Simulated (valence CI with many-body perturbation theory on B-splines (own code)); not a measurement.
**Ts⁹⁴⁺: magnetic and hyperfine properties of the levels**

Computed by valence CI with perturbative core correlation (CI+MBPT): five valence electrons over a frozen Dirac-Fock core [Ar], radial functions for each j: 7 s, 7 p, 8 d, 6 f, 4 g, 1 h, with the one-electron correlation potential Σ1 (screened to all orders), the two-electron term Σ2, the three-electron term Σ3, Breit, model QED; selected single and double excitations, second order for the rest, scaled by the run's own slope (own B-spline code, finite nucleus).

No measured spectrum was set against this ion. As an estimate, large intervals hold to a few tenths of a per cent, small ones and those within an open d or f shell to about a per cent. Excitations out of the core, of the other parity, are not computed and may begin above about 472 eV (a cautious bound); beyond it only levels of the ground parity were kept, without lifetimes. Only levels of the ground parity were solved; by the run's estimate the other parity begins above the list, which can be wrong where configurations are misplaced. The start configuration was taken from a lighter ion of the sequence.

A/g_I is the dipole constant over the nuclear g factor μ/I (μ in nuclear magnetons, uniformly magnetised nucleus), B/Q the quadrupole constant per barn. Both hold the static response of the core; the bare values leave it out. Large factors of s and p1/2 electrons are usually good to 5 to 10 %; those of open d and f shells near neutrality can be off by tens of per cent, and small factors of p3/2, d and f electrons come from cancelling terms and can be off by a factor of two or in sign, in half-filled shells by more. B is blank for J = 1/2, where it vanishes, and for nearly pure S terms. Energies count from the lowest level.

Levels are named by their leading jj configuration (3d3/2^4 stands for four electrons in 3d with j = 3/2), which in mixed levels can hold well under half, so a name can repeat and another be missing. Letters in brackets count levels of one name in rising energy.

```csv
Level,E (eV),g,A/g_I (MHz),A/g_I bare,B/Q (MHz/b),B/Q bare
(3d3/2^4 3d5/2) J=5/2,0.00,1.181,189000,197000,420000,414000
(3d3/2^3 3d5/2^2) J=5/2 [a],586.12,1.276,97400,105000,114000,111000
(3d3/2^3 3d5/2^2) J=11/2,599.47,1.061,295000,301000,-119000,-123000
(3d3/2^3 3d5/2^2) J=7/2 [a],602.42,1.140,217000,224000,442000,439000
(3d3/2^3 3d5/2^2) J=3/2 [a],609.64,1.062,303000,310000,377000,374000
(3d3/2^3 3d5/2^2) J=9/2,613.94,1.100,257000,263000,480000,475000
(3d3/2^3 3d5/2^2) J=5/2 [b],623.90,1.096,262000,269000,-55100,-54000
(3d3/2^3 3d5/2^2) J=7/2 [b],630.58,1.032,322000,329000,-513000,-510000
(3d3/2^3 3d5/2^2) J=1/2,637.77,1.624,-197000,-185000,,
(3d3/2^3 3d5/2^2) J=3/2 [b],670.93,0.798,533000,537000,-557000,-553000
```

Run time: the run behind this needed 30 s of wall time on one thread of Intel Xeon at 2.3 GHz. The host was shared, so the time is rough.
